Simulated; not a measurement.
# One step, several reactants

Ligand exchange through a proton shuttle: in every member these bonds form or tighten: H–O, H–O, N–Si; these break or loosen: H–N, H–O, O–Si. Only the spectator groups change.

Gas-phase electronic energies, without zero-point energy, by CCSD(T) at an estimated basis limit (MP2 extrapolated from triple and quadruple zeta, plus CCSD(T) − MP2 in triple zeta); the program, def2-TZVPP and QZVPP, frozen cores, on PBE0-D4/def2-TZVP structures. Extrapolation: Hartree–Fock as exp(−7.88 √X), correlation as X^−2.97. All energies, in eV, count from the separated reactants, without counterpoise correction; the start and end structures are the complexes reached by relaxing down from the saddle, and deeper ones may exist. Brackets give SMILES, or, where every atom is bracketed, only which atoms are joined. Steps whose reference was doubtful or whose search ended elsewhere are left out.

| reactants | products | start structure | saddle | end structure | saddle by PBE-D4/TZ |
| --- | --- | --- | --- | --- | --- |
| Si₂H₃OF₃ ([F][Si]([F])([F])[O][SiH3]) + H₂O + NH₃ | SiNH₂F₃ ([NH2][Si]([F])([F])[F]) + SiH₄O ([OH][SiH3]) + H₂O, still joined by a dative O–Si bond | -0.318 | ? | 0.454 | 0.152 |
| Si₂H₄OF₂ ([F][SiH]([F])[O][SiH3]) + H₂O + NH₃ | SiNH₃F₂ ([NH2][SiH]([F])[F]) + SiH₄O ([OH][SiH3]) + H₂O | -0.106 | 0.693 | 0.063 | 0.139 |
| Si₂H₄O₂F₂ ([OH][Si]([F])([F])[O][SiH3]) + H₂O + NH₃ | SiNH₃OF₂ ([NH2][Si]([OH])([F])[F]) + SiH₄O ([OH][SiH3]) + H₂O, still joined by a dative O–Si bond | -0.252 | 0.538 | 0.096 | 0.009 |
| CH₆F₂OSi₂ ([CH3][Si]([F])([F])[O][SiH3]) + H₂O + NH₃ | CH₅F₂NSi ([CH3][Si]([NH2])([F])[F]) + SiH₄O ([OH][SiH3]) + H₂O | -0.429 | 0.819 | 0.053 | 0.281 |

Task: What is the height of the saddle for Si₂H₃OF₃ ([F][Si]([F])([F])[O][SiH3]) + H₂O + NH₃? (Judge from chemistry; the value comes from the calculation.)

Result: Computed: 0.659 eV relative to the separated reactants, between the members at 0.538 and 0.693; above its start structure the barrier is 0.659 − (-0.318) ≈ 0.977 eV.

Task: How do the PBE-D4 saddles lie against the coupled-cluster estimate?

Result: All lower, by 0.507 to 0.554 eV.

No T1 diagnostic of these runs exceeds 0.012.

For scale, one of the runs: CCSD(T)/def2-TZVPP, 424 basis functions, launched by `dft run in.yaml --threads 4 --pin off --events-out ev --progress --plain --max-ram 46080MiB --backend cuda --devices 0, --max-vram 37GiB`. Time: 30 s of wall clock on 4 CPU threads of an AMD EPYC 7R13 and a share of one NVIDIA H100; the host was shared. Peak host memory: 0.93 GiB.
